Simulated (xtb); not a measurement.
xtb input (GFN2-xTB):

```bash
xtb mol.xyz --gfn 2 --sp --chrg 1 --uhf 1
```
mol.xyz:
```
3

Zn     0.00000000     0.00000000     0.00000000
H     -0.00000000    -0.00000000    -1.54404455
H      0.00000000     0.00000000     1.54404455
```

Output:

```
           -------------------------------------------------
          |                Calculation Setup                |
           -------------------------------------------------

           -------------------------------------------------
          |                 G F N 2 - x T B                 |
           -------------------------------------------------

        Reference                      10.1021/acs.jctc.8b01176
      * Hamiltonian:
        H0-scaling (s, p, d)           1.850000    2.230000    2.230000
        zeta-weighting                 0.500000
      * Dispersion:
        s8                             2.700000
        a1                             0.520000
        a2                             5.000000
        s9                             5.000000
      * Repulsion:
        kExp                           1.500000    1.000000
        rExp                           1.000000
      * Coulomb:
        alpha                          2.000000
        third order                    shell-resolved
        anisotropic                    true
        a3                             3.000000
        a5                             4.000000
        cn-shift                       1.200000
        cn-exp                         4.000000
        max-rad                        5.000000

          ...................................................
          :                      SETUP                      :
          :.................................................:
          :  # basis functions                   6          :
          :  # atomic orbitals                   6          :
          :  # shells                            4          :
          :  # electrons                         3          :
          :  max. iterations                   250          :
          :  Hamiltonian                  GFN2-xTB          :
          :  restarted?                      false          :
          :  GBSA solvation                  false          :
          :  PC potential                    false          :
          :  electronic temp.          300.0000000     K    :
          :  accuracy                    1.0000000          :
          :  -> integral cutoff          0.2500000E+02      :
          :  -> integral neglect         0.1000000E-07      :
          :  -> SCF convergence          0.1000000E-05 Eh   :
          :  -> wf. convergence          0.1000000E-03 e    :
          :  Broyden damping             0.4000000          :
          :  net charge                          1          :
          :  unpaired electrons                  1          :
          ...................................................

 iter      E             dE          RMSdq      gap      omega  full diag
   1     -0.9701021 -0.970102E+00  0.277E+01    6.14       0.0  T
   2     -1.0093067 -0.392046E-01  0.161E+01    7.65       1.0  T
   3     -1.0053859  0.392074E-02  0.143E+00    7.32       1.0  T
   4     -1.0109998 -0.561393E-02  0.121E-01    7.71       1.0  T
   5     -1.0110178 -0.179455E-04  0.461E-02    7.67       1.3  T
   6     -1.0110237 -0.588142E-05  0.101E-02    7.68       5.7  T
   7     -1.0110237 -0.229534E-08  0.251E-04    7.68     229.8  T
   8     -1.0110237 -0.611695E-10  0.375E-05    7.68    1540.6  T

   *** convergence criteria satisfied after 8 iterations ***

         #    Occupation            Energy/Eh            Energy/eV
      -------------------------------------------------------------
         1        2.0000           -0.8028452             -21.8465
         2        1.0000           -0.7102334             -19.3264 (HOMO)
         3                         -0.4279955             -11.6463 (LUMO)
         4                         -0.4279955             -11.6463
         5                         -0.3813951             -10.3783
         6                          0.4070859              11.0774
      -------------------------------------------------------------
                  HL-Gap            0.2822379 Eh            7.6801 eV
             Fermi-level           -0.6628269 Eh          -18.0364 eV

 SCC (total)                   0 d,  0 h,  0 min,  0.002 sec
 SCC setup                      ...        0 min,  0.000 sec (  6.971%)
 Dispersion                     ...        0 min,  0.000 sec (  3.793%)
 classical contributions        ...        0 min,  0.000 sec (  2.062%)
 integral evaluation            ...        0 min,  0.000 sec (  7.516%)
 iterations                     ...        0 min,  0.001 sec ( 60.809%)
 molecular gradient             ...        0 min,  0.000 sec ( 10.111%)
 printout                       ...        0 min,  0.000 sec (  8.150%)

         :::::::::::::::::::::::::::::::::::::::::::::::::::::
         ::                     SUMMARY                     ::
         :::::::::::::::::::::::::::::::::::::::::::::::::::::
         :: total energy              -1.005337103137 Eh    ::
         :: gradient norm              0.004588388738 Eh/a0 ::
         :: HOMO-LUMO gap              7.680084688129 eV    ::
         ::.................................................::
         :: SCC energy                -1.011023678060 Eh    ::
         :: -> isotropic ES            0.181275610002 Eh    ::
         :: -> anisotropic ES         -0.012735773567 Eh    ::
         :: -> anisotropic XC          0.003203093343 Eh    ::
         :: -> dispersion             -0.000181226622 Eh    ::
         :: repulsion energy           0.005686574923 Eh    ::
         :: add. restraining           0.000000000000 Eh    ::
         :: total charge               1.000000000000 e     ::
         :::::::::::::::::::::::::::::::::::::::::::::::::::::

           -------------------------------------------------
          |                Property Printout                |
           -------------------------------------------------

    * Orbital Energies and Occupations

         #    Occupation            Energy/Eh            Energy/eV
      -------------------------------------------------------------
         1        2.0000           -0.8028452             -21.8465
         2        1.0000           -0.7102334             -19.3264 (HOMO)
         3                         -0.4279955             -11.6463 (LUMO)
         4                         -0.4279955             -11.6463
         5                         -0.3813951             -10.3783
         6                          0.4070859              11.0774
      -------------------------------------------------------------
                  HL-Gap            0.2822379 Eh            7.6801 eV
             Fermi-level           -0.6628269 Eh          -18.0364 eV

     #   Z          covCN         q      C6AA      α(0)
     1  30 Zn       1.752     0.378   120.538    21.447
     2   1 H        0.876     0.311     0.679     1.290
     3   1 H        0.876     0.311     0.679     1.290

 Mol. C6AA /au·bohr⁶  :        158.740465
 Mol. C8AA /au·bohr⁸  :      10521.121746
 Mol. α(0) /au        :         24.027426

Wiberg/Mayer (AO) data.
largest (>0.10) Wiberg bond orders for each atom

 ---------------------------------------------------------------------------
     #   Z sym  total        # sym  WBO       # sym  WBO       # sym  WBO
 ---------------------------------------------------------------------------
     1  30 Zn   1.299 --     3 H    0.649     2 H    0.649
     2   1 H    0.777 --     1 Zn   0.649     3 H    0.127
     3   1 H    0.777 --     1 Zn   0.649     2 H    0.127
 ---------------------------------------------------------------------------

Topologies differ in total number of bonds
Writing topology from bond orders to xtbtopo.mol

molecular dipole:
                 x           y           z       tot (Debye)
 q only:        0.000       0.000       0.000
Note: The following floating-point exceptions are signalling: IEEE_DENORMAL
normal termination of xtb
   full:        0.000      -0.000      -0.000       0.000
molecular quadrupole (traceless):
                xx          xy          yy          xz          yz          zz
 q only:       -2.650       0.000      -2.650       0.000       0.000       5.300
  q+dip:       -3.351       0.000      -3.351      -0.000       0.000       6.703
   full:       -1.468       0.000      -1.468      -0.000       0.000       2.936

           -------------------------------------------------
          | TOTAL ENERGY               -1.005337103137 Eh   |
          | GRADIENT NORM               0.004588388738 Eh/α |
          | HOMO-LUMO GAP               7.680084688129 eV   |
           -------------------------------------------------

------------------------------------------------------------------------
------------------------------------------------------------------------
 total:
 SCF:
```
